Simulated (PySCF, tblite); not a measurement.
Isomers of C7H15NSi, one GFN2-xTB conformer each. Single-point energies are computed at PBE0/pcSseg-1 (PySCF, gas phase, no added dispersion term), electronic only.

```json
{"SMILES": "C[Si@@H](CC#N)C(C)(C)C", "GFN2-xTB relative energy (kcal/mol)": "2.1"}
{"SMILES": "C/C(CN(C)C)=C1\\C[SiH2]1", "GFN2-xTB relative energy (kcal/mol)": "27.4"}
{"SMILES": "CC#C[C@@](C)(NC)[SiH2]C", "GFN2-xTB relative energy (kcal/mol)": "24.4"}
{"SMILES": "[H]/N=C/[C@H](CCC)[C@@H]1C[SiH2]1", "GFN2-xTB relative energy (kcal/mol)": "28.4"}
{"SMILES": "C=N[SiH2][C@H](C)CC(=C)C", "GFN2-xTB relative energy (kcal/mol)": "2.8"}
{"SMILES": "CCCN[C@H]1C=CC[SiH2]1", "GFN2-xTB relative energy (kcal/mol)": "0.0"}
{"SMILES": "CC[C@@H]1C[C@]1([SiH3])/C=N\\C", "GFN2-xTB relative energy (kcal/mol)": "0.7"}
{"SMILES": "C=C(C)[Si@H](/C=C\\C)NC", "GFN2-xTB relative energy (kcal/mol)": "11.6"}
{"SMILES": "CC#C[C@@H]([SiH2]C)N(C)C", "GFN2-xTB relative energy (kcal/mol)": "21.5"}
```

Conformers: `[CH3:1][Si@@H:2]([CH2:3][C:4]#[N:5])[C:6]([CH3:7])([CH3:8])[CH3:9]` with C1–Si2–C3–C4 69°; `[CH3:1]/[C:2]([CH2:3][N:4]([CH3:5])[CH3:6])=[C:7]1\[CH2:8][SiH2:9]1` with C1–C2–C3–N4 61°, C2–C3–N4–C5 67°; `[CH3:1][C:2]#[C:3][C@@:4]([CH3:5])([NH:6][CH3:7])[SiH2:8][CH3:9]` with C3–C4–N6–C7 -64°, C3–C4–Si8–C9 179°; `[H]/[N:6]=[CH:5]/[C@H:4]([CH2:3][CH2:2][CH3:1])[C@@H:7]1[CH2:8][SiH2:9]1` with C1–C2–C3–C4 64°, C2–C3–C4–C5 61°, C3–C4–C5–N6 23°, C3–C4–C7–C8 -69°; `[CH2:1]=[N:2][SiH2:3][C@H:4]([CH3:5])[CH2:6][C:7](=[CH2:8])[CH3:9]` with C1–N2–Si3–C4 123°, N2–Si3–C4–C5 180°, Si3–C4–C6–C7 -171°, C4–C6–C7–C8 -100°; `[CH3:1][CH2:2][CH2:3][NH:4][C@H:5]1[CH:6]=[CH:7][CH2:8][SiH2:9]1` with C1–C2–C3–N4 63°, C2–C3–N4–C5 178°, C3–N4–C5–C6 175°; `[CH3:1][CH2:2][C@@H:3]1[CH2:4][C@:5]1([SiH3:6])/[CH:7]=[N:8]\[CH3:9]` with C1–C2–C3–C4 -87°, C4–C5–C7–N8 60°; `[CH2:1]=[C:2]([CH3:3])[Si@H:4](/[CH:5]=[CH:6]\[CH3:7])[NH:8][CH3:9]` with C1–C2–Si4–C5 -121°, C2–Si4–C5–C6 -81°, C2–Si4–N8–C9 175°; `[CH3:1][C:2]#[C:3][C@@H:4]([SiH2:5][CH3:6])[N:7]([CH3:8])[CH3:9]` with C3–C4–Si5–C6 170°, C3–C4–N7–C8 -56°.

Problem. What does PBE0/pcSseg-1 give for the same structures?

Solution. 
```csv
SMILES,PBE0/pcSseg-1 E (Eh),PBE0/pcSseg-1 (kcal/mol),GFN2-xTB (kcal/mol),point group
C[Si@@H](CC#N)C(C)(C)C,-619.45383,0.0,2.1,C1
C=C(C)[Si@H](/C=C\C)NC,-619.42454,18.4,11.6,C1
CCCN[C@H]1C=CC[SiH2]1,-619.41546,24.1,0.0,C1
C=N[SiH2][C@H](C)CC(=C)C,-619.40767,29.0,2.8,C1
CC[C@@H]1C[C@]1([SiH3])/C=N\C,-619.38462,43.4,0.7,C1
[H]/N=C/[C@H](CCC)[C@@H]1C[SiH2]1,-619.37953,46.6,28.4,C1
CC#C[C@@](C)(NC)[SiH2]C,-619.37464,49.7,24.4,C1
CC#C[C@@H]([SiH2]C)N(C)C,-619.36715,54.4,21.5,C1
C/C(CN(C)C)=C1\C[SiH2]1,-619.35826,60.0,27.4,C1
```

GFN2-xTB puts CCCN[C@H]1C=CC[SiH2]1 lowest instead; measured from each level's own lowest isomer, the values differ by up to 42.7 kcal/mol (CC[C@@H]1C[C@]1([SiH3])/C=N\C: 0.7 against 43.4). As drawn, the lowest has a C≡N group, which the highest lacks; the highest has a three-membered ring and a C=C bond outside aromatic rings, which the lowest lacks.

Problem. Which frontier levels, dipoles and rotational constants go with these structures?

Solution. 
```csv
SMILES,"HOMO (eV, PBE0/pcSseg-1)",LUMO (eV),dipole (D),"A, B, C (MHz)"
C[Si@@H](CC#N)C(C)(C)C,-8.02,0.74,3.65,"1675, 1064, 888.3"
C=C(C)[Si@H](/C=C\C)NC,-6.60,-0.36,1.14,"1612, 1018, 830.0"
CCCN[C@H]1C=CC[SiH2]1,-6.05,0.55,0.79,"3189, 660.5, 576.1"
C=N[SiH2][C@H](C)CC(=C)C,-6.89,-0.79,1.75,"2188, 732.1, 603.1"
CC[C@@H]1C[C@]1([SiH3])/C=N\C,-6.72,-0.06,1.98,"1714, 941.6, 721.8"
[H]/N=C/[C@H](CCC)[C@@H]1C[SiH2]1,-6.77,-0.22,1.49,"2613, 748.8, 688.8"
CC#C[C@@](C)(NC)[SiH2]C,-6.38,1.05,0.99,"1774, 851.0, 685.5"
CC#C[C@@H]([SiH2]C)N(C)C,-6.19,0.92,0.94,"1711, 867.3, 663.7"
C/C(CN(C)C)=C1\C[SiH2]1,-6.16,-0.14,0.50,"2325, 746.7, 646.2"
```

Problem. What happens when harmonic zero-point energies from GFN2-xTB frequencies are added?

Solution. 
```
                           SMILES  ZPE (kcal/mol)  electronic (kcal/mol)  with ZPE (kcal/mol)
           C[Si@@H](CC#N)C(C)(C)C           126.7                    0.0                  0.0
           C=C(C)[Si@H](/C=C\C)NC           126.0                   18.4                 17.7
            CCCN[C@H]1C=CC[SiH2]1           127.2                   24.1                 24.6
         C=N[SiH2][C@H](C)CC(=C)C           124.7                   29.0                 26.9
    CC[C@@H]1C[C@]1([SiH3])/C=N\C           124.5                   43.4                 41.2
[H]/N=C/[C@H](CCC)[C@@H]1C[SiH2]1           126.7                   46.6                 46.6
          CC#C[C@@](C)(NC)[SiH2]C           124.1                   49.7                 47.1
         CC#C[C@@H]([SiH2]C)N(C)C           123.8                   54.4                 51.5
          C/C(CN(C)C)=C1\C[SiH2]1           125.2                   60.0                 58.5
```

The zero-point energies span 3.4 kcal/mol. The order is unchanged.

Wall times with 24 atoms in the input: PBE0/pcSseg-1 NMR shielding in PySCF (9 runs), 57 s to 3.2 min each. They ran on one thread of various Arm Neoverse and Intel Xeon processors. Each time covers all that its run computed. The hosts were shared, so the times are rough.
